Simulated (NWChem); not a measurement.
```json
[
 {"": "A", "SMILES": "[F][WH]([F])([F])([F])[F]", "formula": "WHF5", "geometry optimised at": "PBE0/def2-SVP"},
 {"": "B", "SMILES": "[Se]=[Sn]", "formula": "SnSe, singlet", "geometry optimised at": "PBE0/def2-SVP"},
 {"": "C", "SMILES": "C=C[Si@H](F)Cl", "formula": "C2H4ClFSi", "geometry optimised at": "PBE0/def2-SVP"},
 {"": "D", "SMILES": "[F][Ca][F]", "formula": "CaF2", "geometry optimised at": "PBE0-D3(BJ)/def2-TZVP"}
]
```

Q: Rank by dipole moment, lowest first, as NWChem gives it at PBE/def2-SVP; def2 core potentials past Kr. Flexible species stand in one conformer each, which need not be the lowest.

A: A (0.34 D), C (1.98 D), B (2.49 D), D (3.85 D)
